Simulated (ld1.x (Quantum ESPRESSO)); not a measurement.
**californium (Cf): TM pseudisation with LDA (PZ), scalar-relativistic reference atom.**

ld1.x (Quantum ESPRESSO) 7.5 was run on this input:

```
&input
   title='Cf', zed=98., rel=1, dft='PZ', iswitch=3,
   config='[Rn] 5f9 6d1 7s2 7p0',
   nld=4, rlderiv=3.00, eminld=-4.0, emaxld=5.0, deld=0.02
 /
 &inputp
   pseudotype=2, tm=.true., lloc=0,
   nlcc=.false.,
   file_pseudopw='Cf.UPF', file_wfcaegen='ae.wfc', file_wfcncgen='nc.wfc', file_beta='beta', file_chi='chi'
 /
4
6P  2  1   6.00   0.00  1.90  1.90  0.0
6D  3  2   1.00   0.00  2.45  2.45  0.0
5F  4  3   9.00   0.00  0.85  0.85  0.0
7S  1  0   2.00   0.00  2.75  2.75  0.0
 &test
   configts(1)='5f9 6p6 6d1 7s2 7p0'
 /
```

Command:

```bash
ld1.x < Cf.in > Cf.out
```

Output (shortened: banner, matrices, multipoles, cross overlaps and the repeated all-electron block are left out):

```
Program LD1 v.7.5
     --------------------------- All-electron run ----------------------------

     Cf
     scalar relativistic calculation

     atomic number is 98.00
     dft =PZ   lsd =0 sic =0 latt =0  beta=0.20 tr2=1.0E-14
     Exchange-correlation= PZ
                           (   1   1   0   0   0   0   0)
     mesh =1297 r(mesh) = 100.99111 a.u. xmin = -7.00 dx = 0.01250
     1 Ry =  13.60569312 eV, c = 137.03599908

     n l     nl                  e(Ry)          e(Ha)          e(eV)
     1 0     1S 1( 2.00)     -9976.8579     -4988.4289   -135742.0666
     2 0     2S 1( 2.00)     -1912.3377      -956.1688    -26018.6795
     2 1     2P 1( 6.00)     -1548.3861      -774.1931    -21066.8667
     3 0     3S 1( 2.00)      -492.6639      -246.3319     -6703.0335
     3 1     3P 1( 6.00)      -393.2478      -196.6239     -5350.4092
     4 0     4S 1( 2.00)      -130.2425       -65.1212     -1772.0392
     4 1     4P 1( 6.00)       -97.8915       -48.9457     -1331.8814
     3 2     3D 1(10.00)      -315.8818      -157.9409     -4297.7912
     5 0     5S 1( 2.00)       -30.0013       -15.0006      -408.1882
     5 1     5P 1( 6.00)       -19.6650        -9.8325      -267.5563
     4 2     4D 1(10.00)       -68.4625       -34.2313      -931.4798
     6 0     6S 1( 2.00)        -4.4361        -2.2180       -60.3557
     5 2     5D 1(10.00)        -9.6754        -4.8377      -131.6400
     4 3     4F 1(14.00)       -38.3009       -19.1504      -521.1101
     6 1     6P 1( 6.00)        -2.0041        -1.0021       -27.2672
     5 3     5F 1( 9.00)        -0.6192        -0.3096        -8.4242
     6 2     6D 1( 1.00)        -0.1461        -0.0731        -1.9879
     7 0     7S 1( 2.00)        -0.3586        -0.1793        -4.8786
     7 1     7P 1( 0.00)        -0.0861        -0.0430        -1.1713

     final scf error:  9.4E-15 reached in  28 iterations

     Etot =  -65859.126006 Ry,  -32929.563003 Ha, -896059.057782 eV

     Ekin =   79969.769806 Ry,   39984.884903 Ha, 1088044.147099 eV
     Encl = -169054.143835 Ry,  -84527.071918 Ha,-2300098.802191 eV
     Eh   =   24253.614018 Ry,   12126.807009 Ha,  329987.229448 eV
     Exc  =   -1028.365994 Ry,    -514.182997 Ha,  -13991.632137 eV

     normalization and overlap integrals

     s(1S/1S) =  1.000000  <r> =   0.0124  <r2> =    0.0002  r(max) =   0.0072
     s(2S/2S) =  1.000000  <r> =   0.0519  <r2> =    0.0032  r(max) =   0.0435
     s(2P/2P) =  1.000000  <r> =   0.0494  <r2> =    0.0030  r(max) =   0.0379
     s(3S/3S) =  1.000000  <r> =   0.1342  <r2> =    0.0207  r(max) =   0.1243
     s(3P/3P) =  1.000000  <r> =   0.1401  <r2> =    0.0228  r(max) =   0.1291
     s(4S/4S) =  1.000000  <r> =   0.2888  <r2> =    0.0941  r(max) =   0.2767
     s(4P/4P) =  1.000000  <r> =   0.3142  <r2> =    0.1121  r(max) =   0.2982
     s(3D/3D) =  1.000000  <r> =   0.1279  <r2> =    0.0191  r(max) =   0.1057
     s(5S/5S) =  1.000000  <r> =   0.5881  <r2> =    0.3866  r(max) =   0.5641
     s(5P/5P) =  1.000000  <r> =   0.6663  <r2> =    0.4983  r(max) =   0.6313
     s(4D/4D) =  1.000000  <r> =   0.3249  <r2> =    0.1213  r(max) =   0.3020
     s(6S/6S) =  1.000000  <r> =   1.2882  <r2> =    1.8549  r(max) =   1.1794
     s(5D/5D) =  1.000000  <r> =   0.7714  <r2> =    0.6757  r(max) =   0.7065
     s(4F/4F) =  1.000000  <r> =   0.3157  <r2> =    0.1159  r(max) =   0.2567
     s(6P/6P) =  1.000000  <r> =   1.6275  <r2> =    2.9900  r(max) =   1.4227
     s(5F/5F) =  1.000000  <r> =   1.1471  <r2> =    1.6221  r(max) =   0.8629
     s(6D/6D) =  1.000000  <r> =   3.1654  <r2> =   12.3346  r(max) =   2.2035
     s(7S/7S) =  1.000000  <r> =   3.6860  <r2> =   15.4209  r(max) =   3.1269
     s(7P/7P) =  1.000000  <r> =   5.7729  <r2> =   38.5005  r(max) =   4.7234

     ------------------------ End of All-electron run ------------------------

     --------------------- Generating NC pseudopotential ---------------------

      Generating local pot.: lloc=0, matching radius rcloc =   2.7500

      Wfc   6P  rcut= 1.897  Using Troullier-Martins method

      Wfc   6D  rcut= 2.435  Using Troullier-Martins method

      Wfc   5F  rcut= 0.852  Using Troullier-Martins method

     ------------------- End of pseudopotential generation -------------------

     Computing logarithmic derivative in   2.99308
     Computing logarithmic derivative in   2.99308
     Computing the partial wave expansion
       no projector for channel:   0
     R is outside the sphere for l=    1 j= 0.00
     R is outside the sphere for l=    2 j= 0.00
     R is outside the sphere for l=    3 j= 0.00

     ---------------------- Testing the pseudopotential ----------------------

     Cf
     scalar relativistic calculation

     atomic number is 98.00   valence charge is 18.00
     dft =PZ   lsd =0 sic =0 latt =0  beta=0.20 tr2=1.0E-14
     mesh =1297 r(mesh) = 100.99111 xmin = -7.00 dx = 0.01250

     n l     nl             e AE (Ry)        e PS (Ry)    De AE-PS (Ry)
     4 3     5F   1( 9.00)       -0.61917       -0.61842       -0.00074
     2 1     6P   1( 6.00)       -2.00411       -2.00412        0.00001
     3 2     6D   1( 1.00)       -0.14610       -0.14610       -0.00000
     1 0     7S   1( 2.00)       -0.35857       -0.35857        0.00000
     3 1     7P   1( 0.00)       -0.08609       -0.07141       -0.01468  !

     eps = 2.3E-15  iter = 14

     Etot =  -65859.126006 Ry,  -32929.563003 Ha, -896059.057782 eV
     Etotps =  -194.881434 Ry,     -97.440717 Ha,   -2651.496990 eV

     Ekin =     173.129754 Ry,      86.564877 Ha,    2355.550302 eV
     Encl =    -327.747574 Ry,    -163.873787 Ha,   -4459.232914 eV
     Ehrt =     182.815234 Ry,      91.407617 Ha,    2487.327976 eV
     Ecxc =     -20.495689 Ry,     -10.247844 Ha,    -278.858052 eV
     Epseu=    -202.583160 Ry,    -101.291580 Ha,   -2756.284302 eV

     ---------------------- End of pseudopotential test ----------------------
```

Generation and configuration tests took about 2.3 s on one core of a shared server CPU.

Transferability test of the new file with ld1.x, input:

```
&input
   title='Cf', zed=98., rel=1, dft='PZ', iswitch=2,
   config='[Rn] 5f9 6d1 7s2 7p0'
 /
 &test
   file_pseudo='Cf.UPF', nconf=10,
   configts(1)='5f9 6p6 6d1 7s2 7p0',
   configts(2)='5f10 6p6 6d0 7s2 7p0',
   configts(3)='5f10 6p6 6d0 7s1 7p0',
   configts(4)='5f10 6p6 6d0 7s0 7p0',
   configts(5)='5f10 6p6 6d0 7s1.5 7p0',
   configts(6)='5f10 6p6 6d0.5 7s1.5 7p0',
   configts(7)='5f11 6p6 6d0 7s0 7p0',
   configts(8)='5f10 6p6 6d1 7s0 7p0',
   configts(9)='5f9 6p6 6d1 7s2 7p0', lsdts(9)=1,
   configts(10)='5f10 6p6 6d0 7s2 7p0', lsdts(10)=1
 /
```

```bash
ld1.x < Cf.test.in > Cf.test.out
```

Pseudopotential blocks of its output, shortened (energy terms left out; the distinct warnings before each block abridged to one line each):

```
     ---------------------- Testing the pseudopotential ----------------------

     n l     nl             e AE (Ry)        e PS (Ry)    De AE-PS (Ry)
     4 3     5F   1( 9.00)       -0.61917       -0.61842       -0.00074
     2 1     6P   1( 6.00)       -2.00411       -2.00412        0.00001
     3 2     6D   1( 1.00)       -0.14610       -0.14610       -0.00000
     1 0     7S   1( 2.00)       -0.35857       -0.35857        0.00000
     3 1     7P   1( 0.00)       -0.08609       -0.07141       -0.01468  !

     eps = 7.7E-15  iter = 11

     Etot =  -65859.126006 Ry,  -32929.563003 Ha, -896059.057781 eV
     Etotps =  -194.881433 Ry,     -97.440717 Ha,   -2651.496975 eV

     ---------------------- End of pseudopotential test ----------------------

          ---------------------- Testing the pseudopotential ----------------------

     n l     nl             e AE (Ry)        e PS (Ry)    De AE-PS (Ry)
     4 3     5F   1(10.00)       -0.31034       -0.24773       -0.06261  !
     2 1     6P   1( 6.00)       -1.78914       -1.76939       -0.01975  !
     3 2     6D   1( 0.00)       -0.06937       -0.06788       -0.00149
     1 0     7S   1( 2.00)       -0.30731       -0.31224        0.00493
     3 1     7P   1( 0.00)       -0.06839       -0.05722       -0.01117  !

     eps = 9.9E-15  iter = 12

     Etot =  -65859.486342 Ry,  -32929.743171 Ha, -896063.960409 eV
     Etotps =  -195.205212 Ry,     -97.602606 Ha,   -2655.902213 eV
     dEtot_ae =      -0.360336 Ry
     dEtot_ps =      -0.323779 Ry,   Delta E=      -0.036557 Ry

     ---------------------- End of pseudopotential test ----------------------

          ---------------------- Testing the pseudopotential ----------------------

     n l     nl             e AE (Ry)        e PS (Ry)    De AE-PS (Ry)
     4 3     5F   1(10.00)       -0.80290       -0.73304       -0.06986  !
     2 1     6P   1( 6.00)       -2.28400       -2.26196       -0.02204  !
     3 2     6D   1( 0.00)       -0.49541       -0.49442       -0.00099
     1 0     7S   1( 1.00)       -0.71060       -0.71798        0.00738  !
     3 1     7P   1( 0.00)       -0.38576       -0.36214       -0.02361  !

     eps = 8.7E-15  iter =  9

     Etot =  -65858.982024 Ry,  -32929.491012 Ha, -896057.098811 eV
     Etotps =  -194.694299 Ry,     -97.347149 Ha,   -2648.950881 eV
     dEtot_ae =       0.143982 Ry
     dEtot_ps =       0.187134 Ry,   Delta E=      -0.043153 Ry

     ---------------------- End of pseudopotential test ----------------------

          Warning: n=4, l=3 expected 0 nodes, found 1
     ---------------------- Testing the pseudopotential ----------------------

     n l     nl             e AE (Ry)        e PS (Ry)    De AE-PS (Ry)
     4 3     5F   1(10.00)       -1.36613       -1.28611       -0.08001  !
     2 1     6P   1( 6.00)       -2.84824       -2.82289       -0.02536  !
     3 2     6D   1( 0.00)       -0.98077       -0.98024       -0.00053
     1 0     7S   1( 0.00)       -1.13986       -1.15135        0.01150  !
     3 1     7P   1( 0.00)       -0.72139       -0.68236       -0.03903  !

     eps = 2.8E-16  iter =  9

     Etot =  -65858.056358 Ry,  -32929.028179 Ha, -896044.504489 eV
     Etotps =  -193.759046 Ry,     -96.879523 Ha,   -2636.226120 eV
     dEtot_ae =       1.069647 Ry
     dEtot_ps =       1.122387 Ry,   Delta E=      -0.052740 Ry

     ---------------------- End of pseudopotential test ----------------------

          ---------------------- Testing the pseudopotential ----------------------

     n l     nl             e AE (Ry)        e PS (Ry)    De AE-PS (Ry)
     4 3     5F   1(10.00)       -0.54620       -0.48039       -0.06582  !
     2 1     6P   1( 6.00)       -2.02628       -2.00559       -0.02069  !
     3 2     6D   1( 0.00)       -0.27201       -0.27087       -0.00115
     1 0     7S   1( 1.50)       -0.50264       -0.50882        0.00618  !
     3 1     7P   1( 0.00)       -0.21968       -0.20259       -0.01708  !

     eps = 5.1E-15  iter = 10

     Etot =  -65859.284656 Ry,  -32929.642328 Ha, -896061.216329 eV
     Etotps =  -195.000562 Ry,     -97.500281 Ha,   -2653.117810 eV
     dEtot_ae =      -0.158650 Ry
     dEtot_ps =      -0.119129 Ry,   Delta E=      -0.039521 Ry

     ---------------------- End of pseudopotential test ----------------------

          ---------------------- Testing the pseudopotential ----------------------

     n l     nl             e AE (Ry)        e PS (Ry)    De AE-PS (Ry)
     4 3     5F   1(10.00)       -0.30063       -0.23665       -0.06397  !
     2 1     6P   1( 6.00)       -1.77931       -1.75954       -0.01977  !
     3 2     6D   1( 0.50)       -0.06836       -0.06768       -0.00068
     1 0     7S   1( 1.50)       -0.30710       -0.31290        0.00581  !
     3 1     7P   1( 0.00)       -0.07325       -0.06337       -0.00989  !

     eps = 4.8E-15  iter = 19

     Etot =  -65859.367282 Ry,  -32929.683641 Ha, -896062.340507 eV
     Etotps =  -195.082805 Ry,     -97.541402 Ha,   -2654.236778 eV
     dEtot_ae =      -0.241276 Ry
     dEtot_ps =      -0.201372 Ry,   Delta E=      -0.039904 Ry

     ---------------------- End of pseudopotential test ----------------------

          ---------------------- Testing the pseudopotential ----------------------

     n l     nl             e AE (Ry)        e PS (Ry)    De AE-PS (Ry)
     4 3     5F   1(11.00)       -0.45842       -0.37114       -0.08728  !
     2 1     6P   1( 6.00)       -2.01045       -2.00160       -0.00885  !
     3 2     6D   1( 0.00)       -0.35400       -0.37244        0.01844  !
     1 0     7S   1( 0.00)       -0.59826       -0.62888        0.03062  !
     3 1     7P   1( 0.00)       -0.30855       -0.30870        0.00015

     eps = 7.6E-15  iter = 12

     Etot =  -65858.954297 Ry,  -32929.477149 Ha, -896056.721568 eV
     Etotps =  -194.561686 Ry,     -97.280843 Ha,   -2647.146596 eV
     dEtot_ae =       0.171708 Ry
     dEtot_ps =       0.319747 Ry,   Delta E=      -0.148038 Ry

     ---------------------- End of pseudopotential test ----------------------

          ---------------------- Testing the pseudopotential ----------------------

     n l     nl             e AE (Ry)        e PS (Ry)    De AE-PS (Ry)
     4 3     5F   1(10.00)       -0.73119       -0.65794       -0.07325  !
     2 1     6P   1( 6.00)       -2.21282       -2.19063       -0.02219  !
     3 2     6D   1( 1.00)       -0.45049       -0.45182        0.00133
     1 0     7S   1( 0.00)       -0.67503       -0.68494        0.00991  !
     3 1     7P   1( 0.00)       -0.36440       -0.34564       -0.01876  !

     eps = 4.0E-15  iter = 13

     Etot =  -65858.762128 Ry,  -32929.381064 Ha, -896054.106972 eV
     Etotps =  -194.465680 Ry,     -97.232840 Ha,   -2645.840363 eV
     dEtot_ae =       0.363878 Ry
     dEtot_ps =       0.415753 Ry,   Delta E=      -0.051876 Ry

     ---------------------- End of pseudopotential test ----------------------

          ---------------------- Testing the pseudopotential ----------------------

     n l     nl             e AE (Ry)        e PS (Ry)    De AE-PS (Ry)
     4 3     5F   1( 7.00)       -0.69497       -0.77354        0.07857  !
     2 1     6P   1( 3.00)       -2.05769       -2.08349        0.02579  !
     3 2     6D   1( 1.00)       -0.16852       -0.17120        0.00268
     1 0     7S   1( 1.00)       -0.37370       -0.37170       -0.00200
     3 1     7P   1( 0.00)       -0.09166       -0.07535       -0.01631  !
     4 3     5F   2( 2.00)       -0.49349       -0.35039       -0.14311  !
     2 1     6P   2( 3.00)       -1.91314       -1.86741       -0.04573  !
     3 2     6D   2( 0.00)       -0.10809       -0.10266       -0.00543  !
     1 0     7S   2( 1.00)       -0.33171       -0.33304        0.00133
     3 1     7P   2( 0.00)       -0.07500       -0.06148       -0.01352  !

     eps = 7.7E-15  iter = 15

     Etot =  -65859.392744 Ry,  -32929.696372 Ha, -896062.686943 eV
     Etotps =  -195.417858 Ry,     -97.708929 Ha,   -2658.795413 eV
     dEtot_ae =      -0.266738 Ry
     dEtot_ps =      -0.536425 Ry,   Delta E=       0.269687 Ry

     ---------------------- End of pseudopotential test ----------------------

          ---------------------- Testing the pseudopotential ----------------------

     n l     nl             e AE (Ry)        e PS (Ry)    De AE-PS (Ry)
     4 3     5F   1( 7.00)       -0.37379       -0.38058        0.00680  !
     2 1     6P   1( 3.00)       -1.83290       -1.83853        0.00564  !
     3 2     6D   1( 0.00)       -0.07975       -0.08146        0.00172
     1 0     7S   1( 1.00)       -0.31355       -0.31782        0.00427
     3 1     7P   1( 0.00)       -0.07008       -0.05892       -0.01116  !
     4 3     5F   2( 3.00)       -0.22737       -0.07806       -0.14931  !
     2 1     6P   2( 3.00)       -1.73420       -1.69036       -0.04384  !
     3 2     6D   2( 0.00)       -0.05818       -0.05716       -0.00102
     1 0     7S   2( 1.00)       -0.30028       -0.30939        0.00911  !
     3 1     7P   2( 0.00)       -0.06678       -0.05680       -0.00998  !

     eps = 9.9E-15  iter = 17

     Etot =  -65859.632793 Ry,  -32929.816397 Ha, -896065.952976 eV
     Etotps =  -195.504981 Ry,     -97.752491 Ha,   -2659.980779 eV
     dEtot_ae =      -0.506787 Ry
     dEtot_ps =      -0.623548 Ry,   Delta E=       0.116761 Ry

     ---------------------- End of pseudopotential test ----------------------
```
